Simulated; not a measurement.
Rf4+, configuration [Rn] 5f13 7p1 (not the ground configuration).

Method: Dirac Kohn-Sham, XLYP, spin-unpolarised, spherical densities, point nucleus; open shells fill j = l - 1/2 first; computed with a radial shooting solver on a logarithmic mesh with Libxc functionals.

Energy parts (eV):
total: -1055215.96
kinetic: 1416310.84
electron-nucleus: -2835238.43
Hartree: 380269.97
exchange-correlation: -16558.35

Orbitals (lengths in bohr, moments of r in powers of bohr; <r^-3> diverges for s and p1/2):
| orbital | occ. | eigenvalue (eV) | <r> | <r^2> | <1/r> | <r^-3> | small-component weight |
|---|---|---|---|---|---|---|---|
| 1s1/2 | 2 | -157854.2 | 0.01119 | 0.0001798 | 158.3 | - | 1.72e-01 |
| 2s1/2 | 2 | -31007.42 | 0.04608 | 0.002595 | 41.25 | - | 4.17e-02 |
| 2p1/2 | 2 | -29984.56 | 0.03659 | 0.001733 | 40.99 | - | 4.18e-02 |
| 2p3/2 | 4 | -22771.89 | 0.04863 | 0.002888 | 26.31 | 55710 | 3.32e-02 |
| 3s1/2 | 2 | -8155.479 | 0.1211 | 0.01696 | 14.67 | - | 1.45e-02 |
| 3p1/2 | 2 | -7696.912 | 0.1129 | 0.01505 | 14.52 | - | 1.45e-02 |
| 3p3/2 | 4 | -5982.071 | 0.1344 | 0.02106 | 10.61 | 14600 | 1.19e-02 |
| 3d3/2 | 4 | -5305.113 | 0.1151 | 0.01555 | 10.51 | 2631 | 1.18e-02 |
| 3d5/2 | 6 | -4987.671 | 0.1211 | 0.01710 | 9.848 | 1864 | 1.12e-02 |
| 4s1/2 | 2 | -2257.477 | 0.2607 | 0.07692 | 6.268 | - | 5.51e-03 |
| 4p1/2 | 2 | -2044.998 | 0.2574 | 0.07565 | 6.136 | - | 5.40e-03 |
| 4p3/2 | 4 | -1571.291 | 0.2977 | 0.1007 | 4.802 | 4121 | 4.42e-03 |
| 4d3/2 | 4 | -1249.807 | 0.2904 | 0.09712 | 4.632 | 715.4 | 4.20e-03 |
| 4d5/2 | 6 | -1168.144 | 0.3016 | 0.1045 | 4.396 | 490.5 | 3.98e-03 |
| 4f5/2 | 6 | -744.6355 | 0.2826 | 0.09258 | 4.168 | 129.6 | 3.63e-03 |
| 4f7/2 | 8 | -721.4301 | 0.2879 | 0.09594 | 4.080 | 119.1 | 3.54e-03 |
| 5s1/2 | 2 | -571.8503 | 0.5246 | 0.3080 | 2.862 | - | 1.98e-03 |
| 5p1/2 | 2 | -482.5228 | 0.5385 | 0.3260 | 2.742 | - | 1.86e-03 |
| 5p3/2 | 4 | -355.2754 | 0.6216 | 0.4340 | 2.226 | 1099 | 1.48e-03 |
| 5d3/2 | 4 | -227.9617 | 0.6715 | 0.5119 | 2.011 | 166.6 | 1.25e-03 |
| 5d5/2 | 6 | -209.3823 | 0.6988 | 0.5542 | 1.914 | 111.8 | 1.17e-03 |
| 5f5/2 | 6 | -66.0710 | 0.8995 | 0.9589 | 1.460 | 18.31 | 7.20e-04 |
| 5f7/2 | 7 | -62.9368 | 0.9235 | 1.012 | 1.420 | 16.38 | 6.87e-04 |
| 6s1/2 | 2 | -123.2851 | 1.125 | 1.410 | 1.216 | - | 5.13e-04 |
| 6p1/2 | 2 | -94.9379 | 1.228 | 1.688 | 1.098 | - | 4.27e-04 |
| 6p3/2 | 4 | -72.5555 | 1.460 | 2.384 | 0.8868 | 182.7 | 3.02e-04 |
| 7p1/2 | 1 | -31.8560 | 2.840 | 8.944 | 0.4512 | - | 9.04e-05 |
| 7p3/2 | 0 | -27.5832 | 3.240 | 11.63 | 0.3925 | 37.89 | 7.37e-05 |

The highest occupied level is 7p1/2 at -31.856 eV. The density falls to 0.001 e/bohr^3 at r = 3.90 bohr. Summed over all electrons, <r^2> = 49.27 bohr^2, which gives a Langevin (diamagnetic) susceptibility term of -39 x 10^-6 cm^3/mol.

Run on one thread of a shared host, so times are rough (Arm Neoverse N1): 0.32 s of CPU time, 0.32 s wall, 15 iterations on 2554 mesh points.
